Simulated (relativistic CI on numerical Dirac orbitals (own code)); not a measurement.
**Calculated levels, Md³²⁺**

Calculated at this level of theory: Dirac-Coulomb-Breit CI, orbitals from a KLI potential per configuration, QED by a radiative potential, unscaled Slater integrals (own radial code, finite nucleus).

Configurations in the expansion (outside the closed core [Kr] 4d10 4f14): 5s2.5p6.5d, 5s2.5p6.5f, 5s2.5p5.5d2, 5s2.5p6.5g, 5s2.5p6.6s, 5s.5p6.5d2, 5s2.5p5.5d.5f, 5s2.5p6.6p, 5s2.5p5.5d.5g, 5s.5p6.5d.5f, 5s2.5p6.6d, 5s2.5p5.5d.6s, 5s.5p6.5d.5g, 5s2.5p6.6f, 5s2.5p5.5d.6p, 5s2.5p6.7s, 5s2.5p6.7p, 5s2.5p6.6g, 5s.5p6.5f.6s, 5p6.5d3, 5p5.5d4, 5p5.5d3.5f, 5p6.5d.5f2, 5p6.5f3, 5p5.5d2.5f2, 5p6.5f2.5g, 5p6.5f2.6s, 5p5.5d.5f3, 5s.5p6.5f2, 5s.5p5.5f3. Double excitations out of closed p, d and f shells are left out; levels of such configurations are missing from the list, as are those of other unlisted configurations, and high levels can miss mixing partners. These lack a partner that the ground configuration has and come out too high: 5s2.5p5.5d.5g, 5s2.5p5.5d.6s, 5s2.5p5.5d.6p, 5s2.5p6.6p, 5s2.5p6.6d.

The lowest level is 5s2.5p6.5d 2D_3/2, with 100 % of that term; Hund's rules for 5s2.5p6.5d give 2D with J = 3/2, in agreement.

| No. | Configuration | Term | J | E (cm⁻¹) | % | Next component (%) | Landé g | jj configuration (%) |
| --- | --- | --- | --- | --- | --- | --- | --- | --- |
| 1 | 5s2.5p6.5d | 2D | 3/2 | 0 | 100 |  | 0.796 | 5d3/2 (100) |
| 2 | 5s2.5p6.5d | 2D | 5/2 | 173294 | 100 |  | 1.198 | 5d5/2 (100) |
| 3 | 5s2.5p5.5d2 | 4D° | 3/2 | 1024443 | 40 | 25 4F° | 0.976 | 5p3/2^3 5d3/2^2 (98) |
| 4 | 5s2.5p5.5d2 | 4D° | 1/2 | 1030122 | 84 | 15 2P° | 0.136 | 5p3/2^3 5d3/2^2 (92) |
| 5 | 5s2.5p5.5d2 | 4F° | 5/2 | 1045918 | 35 | 23 2D° | 1.018 | 5p3/2^3 5d3/2^2 (96) |
| 6 | 5s2.5p5.5d2 | 2G° | 7/2 | 1055426 | 33 | 30 4G° | 1.025 | 5p3/2^3 5d3/2^2 (99) |
| 7 | 5s2.5p5.5d2 | 2P° | 3/2 | 1100531 | 30 | 24 4P° | 1.341 | 5p3/2^3 5d3/2^2 (96) |
| 8 | 5s2.5p5.5d2 | 4D° | 5/2 | 1180576 | 47 | 24 4P° | 1.302 | 5p3/2^3 5d3/2 5d5/2 (99) |
| 9 | 5s2.5p5.5d2 | 4G° | 9/2 | 1199412 | 70 | 18 2G° | 1.176 | 5p3/2^3 5d3/2 5d5/2 (99) |
| 10 | 5s2.5p5.5d2 | 4F° | 7/2 | 1202852 | 39 | 38 4D° | 1.267 | 5p3/2^3 5d3/2 5d5/2 (96) |
| 11 | 5s2.5p5.5d2 | 4D° | 3/2 | 1215485 | 44 | 35 2D° | 1.093 | 5p3/2^3 5d3/2 5d5/2 (95) |
| 12 | 5s2.5p5.5d2 | 4P° | 5/2 | 1217521 | 37 | 37 2F° | 1.201 | 5p3/2^3 5d3/2 5d5/2 (98) |
| 13 | 5s2.5p5.5d2 | 2H° | 11/2 | 1224549 | 67 | 33 4G° | 1.148 | 5p3/2^3 5d3/2 5d5/2 (98) |
| 14 | 5s2.5p5.5d2 | 2G° | 7/2 | 1230303 | 45 | 31 2F° | 1.067 | 5p3/2^3 5d3/2 5d5/2 (99) |
| 15 | 5s2.5p5.5d2 | 2S° | 1/2 | 1241847 | 33 | 31 4P° | 1.634 | 5p3/2^3 5d3/2 5d5/2 (99) |
| 16 | 5s2.5p5.5d2 | 2F° | 7/2 | 1256276 | 33 | 29 4D° | 1.152 | 5p3/2^3 5d3/2 5d5/2 (98) |
| 17 | 5s2.5p5.5d2 | 4D° | 5/2 | 1259780 | 44 | 41 2D° | 1.235 | 5p3/2^3 5d3/2 5d5/2 (99) |
| 18 | 5s2.5p5.5d2 | 4S° | 3/2 | 1266783 | 34 | 31 2D° | 1.429 | 5p3/2^3 5d3/2 5d5/2 (98) |
| 19 | 5s2.5p5.5d2 | 2G° | 9/2 | 1272610 | 62 | 19 2H° | 1.109 | 5p3/2^3 5d3/2 5d5/2 (98) |
| 20 | 5s2.5p5.5d2 | 2F° | 5/2 | 1318610 | 66 | 20 5s2.5p6.5f 2F° | 0.870 | 5p3/2^3 5d3/2 5d5/2 (73) |
| 21 | 5s2.5p5.5d2 | 2D° | 3/2 | 1350583 | 42 | 28 4F° | 0.862 | 5p3/2^3 5d3/2 5d5/2 (94) |
| 22 | 5s2.5p5.5d2 | 4G° | 11/2 | 1372424 | 67 | 33 2H° | 1.210 | 5p3/2^3 5d5/2^2 (98) |
| 23 | 5s2.5p5.5d2 | 2D° | 5/2 | 1387864 | 53 | 19 2F° | 1.212 | 5p3/2^3 5d5/2^2 (99) |
| 24 | 5s2.5p5.5d2 | 2P° | 1/2 | 1389200 | 75 | 17 4D° | 0.702 | 5p3/2^3 5d3/2 5d5/2 (81) |
| 25 | 5s2.5p5.5d2 | 2F° | 7/2 | 1392938 | 46 | 36 4D° | 1.225 | 5p3/2^3 5d5/2^2 (89) |
| 26 | 5s2.5p5.5d2 | 4F° | 9/2 | 1401537 | 46 | 45 2G° | 1.192 | 5p3/2^3 5d5/2^2 (98) |
| 27 | 5s2.5p5.5d2 | 2P° | 1/2 | 1426814 | 56 | 30 2S° | 1.098 | 5p3/2^3 5d5/2^2 (89) |
| 28 | 5s2.5p5.5d2 | 2F° | 7/2 | 1460641 | 41 | 27 4D° | 1.176 | 5p3/2^3 5d5/2^2 (84) |
| 29 | 5s2.5p5.5d2 | 2P° | 3/2 | 1481002 | 59 | 22 2D° | 1.277 | 5p3/2^3 5d5/2^2 (99) |
| 30 | 5s2.5p5.5d2 | 2P° | 3/2 | 1546821 | 51 | 16 2D° | 1.313 | 5p3/2^3 5d5/2^2 (93) |

Energies count from the lowest computed level; ° marks odd parity. Filled j subshells are mostly left out of the jj labels.

The mean weight of the leading LS term, summed over parents, in these 30 levels is 53 %, and that of the leading jj configuration (from the same eigenvectors) 95 %, so jj coupling describes them better and the LS labels are nominal.

At this charge energies of transitions that change n are usually good to better than 1 %, and those within a shell (Δn = 0) to a few per cent.

LS names give the leading component of a level, which can be under half, so a name can repeat, a term be missing and a line seem to break the LS rules.

Time and hardware: the calculation behind this needed 9.4 s on one thread of Intel Xeon 6975P-C (Granite Rapids). The host was shared, so the time is rough.
